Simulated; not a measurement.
`C=C[SiH](C)O[SiH3]` + H₂ → `C[SiH2]O[SiH3]` + `C=C` at 600 K and 1 bar (hydrogenolysis of the Si–C bond).

Gas-phase electronic energies from the program, PBE0-D4/def2-TZVP geometries. CCSD(T)/CBS adds triple-zeta CCSD(T) − MP2 to the extrapolated MP2 energy (def2 sets, frozen cores). This one scheme is used for every species. Each species was taken in one conformer, which may not be the lowest.

```
             species  CCSD(T)/CBS energy (Eh)  H − E (kJ/mol)  S (J/(mol·K))
`C=C[SiH](C)O[SiH3]`               -773.59167           399.1          555.6
                  H₂                 -1.17544            43.9          150.8
    `C[SiH2]O[SiH3]`               -696.28988           286.7          472.8
               `C=C`                -78.48111           161.6          257.2
```

H − E and S are ideal-gas, rigid-rotor, harmonic terms from PBE0-D4/def2-TZVP, for one conformer and one mirror image of each species. The MP2-based limit puts H₂ 0.8 mEh under its directly extrapolated value; such offsets cancel only in part. 1 Eh = 2625.50 kJ/mol, R = 8.31446 J/(mol·K).

**Question.** By hand: ΔE, ΔH, ΔS and ΔG.

**Answer.** ΔE = (-696.28988) + (-78.48111) − (-773.59167) − (-1.17544) = -0.00388 Eh = -10.2 kJ/mol. Δ(H − E) = 286.7 + 161.6 − 399.1 − 43.9 = 5.3, so ΔH = -4.9 kJ/mol. ΔS = 472.8 + 257.2 − 555.6 − 150.8 = 23.6 J/(mol·K). ΔG = -4.9 − 600 × (23.6)/1000 = -19.1 kJ/mol.

**Question.** By hand: the equilibrium constant, and the temperature at which ΔG would vanish if ΔH and ΔS stayed fixed.

**Answer.** log₁₀ K = −ΔG/(RT ln 10) = 1.7. ΔH and −TΔS have one sign here, so there is no such temperature.

TΔS isn't small against ΔH here. A doubt of 5 kJ/mol in ΔE shifts log₁₀ K by 0.4 here. Other conformers and mirror images would add mixing entropy, several J/(mol·K) or more a flexible species. Modes under 60 cm⁻¹, often nearly free rotors, make the harmonic entropy too high. These are equilibria of isolated gas molecules and say nothing of rates. Largest T1 diagnostic: 0.011 (customary marks: 0.02 for closed shells, 0.045 for open ones).

Wall-clock times of runs on species here (2 to 16 atoms): PBE0-D4/def2-TZVP relaxation (4 runs), 0.15 s to 1.8 min each on 2 to 3 threads, plus one NVIDIA H100 GPU for one of the runs; PBE0-D4/def2-TZVP vibrational analysis (4 runs), 0.15 s to 7.6 min each on 2 to 3 threads, plus one NVIDIA H100 GPU for one of the runs. The processor was AMD EPYC 7R13 (where recorded). Some hosts and some GPUs were shared with other jobs. The program was a development build.
